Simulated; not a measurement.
Values are calculated unless marked as measured or tabulated.
Species: the chlorine ion Cl10+. Configuration: [He] 2s1 2p3 3d1 (not the ground configuration). Level of theory: Dirac Kohn-Sham, LDA (Slater exchange, VWN5 correlation), spin-unpolarised, spherical densities, finite nucleus; open shells fill j = l - 1/2 first; Fermi nuclear charge, rms radius 3.3654 fm (a radial shooting solver on a logarithmic mesh with Libxc functionals).

Unscreened Slater integrals over Kohn-Sham orbitals (hartree). Large and small components are both included. Empty in this configuration: 3d5/2.

| integral | value |
|---|---|
| F0(3d3/2,3d3/2) | 1.0104 |
| F2(3d3/2,3d3/2) | 0.52305 |
| F0(3d3/2,2p3/2) | 1.2816 |
| F2(3d3/2,2p3/2) | 0.37638 |
| G1(3d3/2,2p3/2) | 0.34308 |
| G3(3d3/2,2p3/2) | 0.19766 |
| F0(3d3/2,2p1/2) | 1.2821 |
| G1(3d3/2,2p1/2) | 0.34090 |
| F0(3d3/2,2s1/2) | 1.2681 |
| G2(3d3/2,2s1/2) | 0.31566 |
| F0(3d3/2,3d5/2) | 1.0099 |
| F2(3d3/2,3d5/2) | 0.52292 |
| G2(3d3/2,3d5/2) | 0.52255 |
| G4(3d3/2,3d5/2) | 0.33829 |
| F0(2p3/2,2p3/2) | 2.5542 |
| F2(2p3/2,2p3/2) | 1.2126 |
| F0(2p3/2,2p1/2) | 2.5608 |
| G2(2p3/2,2p1/2) | 1.2121 |
| F0(2p3/2,2s1/2) | 2.3556 |
| G1(2p3/2,2s1/2) | 1.3584 |
| F0(2p3/2,3d5/2) | 1.2804 |
| F2(2p3/2,3d5/2) | 0.37558 |
| G1(2p3/2,3d5/2) | 0.34283 |
| G3(2p3/2,3d5/2) | 0.19752 |
| F0(2p1/2,2p1/2) | 2.5674 |
| F0(2p1/2,2s1/2) | 2.3604 |
| G1(2p1/2,2s1/2) | 1.3567 |
| F0(2p1/2,3d5/2) | 1.2809 |
| G3(2p1/2,3d5/2) | 0.19573 |
| F0(2s1/2,2s1/2) | 2.2275 |
| F0(2s1/2,3d5/2) | 1.2670 |
| G2(2s1/2,3d5/2) | 0.31516 |
| F0(3d5/2,3d5/2) | 1.0095 |
| F2(3d5/2,3d5/2) | 0.52278 |
| F4(3d5/2,3d5/2) | 0.33845 |

Timing: the run behind this took 0.04 s of wall time on one thread of Arm Neoverse V2. The host was shared with other jobs, which can slow a run.
